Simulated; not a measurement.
The numbers below are computed, except where a source is named.
All-electron atom: Rh I in [Kr] 4d8 6s1 (not the ground configuration).

Level of theory: Dirac Kohn-Sham, LDA (Slater exchange, Perdew-Wang correlation), spin-unpolarised, spherical densities, point nucleus; open shells are shared between the two j in proportion to 2j + 1 (a radial shooting solver on a logarithmic mesh with Libxc functionals).

Energy parts (eV):
| part | energy |
|---|---|
| total | -130076.244 |
| kinetic | 135573.159 |
| electron-nucleus | -314852.903 |
| Hartree | 52849.868 |
| exchange-correlation | -3646.369 |

Orbitals (lengths in bohr, moments of r in powers of bohr; r(max) is where P^2 peaks; r(90%) holds 90 % of the orbital's charge):
orbital,occ.,eigenvalue (eV),r(90%),r(max)
1s1/2,2,-23000.79,0.0586,0.02120
2s1/2,2,-3338.154,0.219,0.1200
2p1/2,2,-3092.997,0.197,0.09294
2p3/2,4,-2948.606,0.204,0.09703
3s1/2,2,-599.4637,0.577,0.3521
3p1/2,2,-503.4160,0.579,0.3384
3p3/2,4,-478.5666,0.595,0.3482
3d3/2,4,-307.8337,0.586,0.2893
3d5/2,6,-302.9279,0.591,0.2921
4s1/2,2,-86.7694,1.43,0.8804
4p1/2,2,-57.5144,1.57,0.9261
4p3/2,4,-53.5634,1.62,0.9515
4d3/2,3.2,-10.6102,2.49,1.141
4d5/2,4.8,-10.2059,2.53,1.153
5s1/2,0,-7.7700,4.46,2.511
5p1/2,0,-3.4664,6.45,3.173
5p3/2,0,-3.2636,6.73,3.288
6s1/2,1,-1.4404,12.6,8.024
5d3/2,0,-0.5619,14.9,8.911
5d5/2,0,-0.5583,14.9,8.939

The highest occupied level is 6s1/2 at -1.440 eV. The configuration is held as typed, so some empty levels lie below it. Summed over all electrons, <r^2> = 124.0 bohr^2, which gives a Langevin (diamagnetic) susceptibility term of -98.2 x 10^-6 cm^3/mol. The density falls to 0.001 e/bohr^3 at r = 3.76 bohr.

Run time: the calculation behind this took 0.2 s on one thread (processor not recorded).
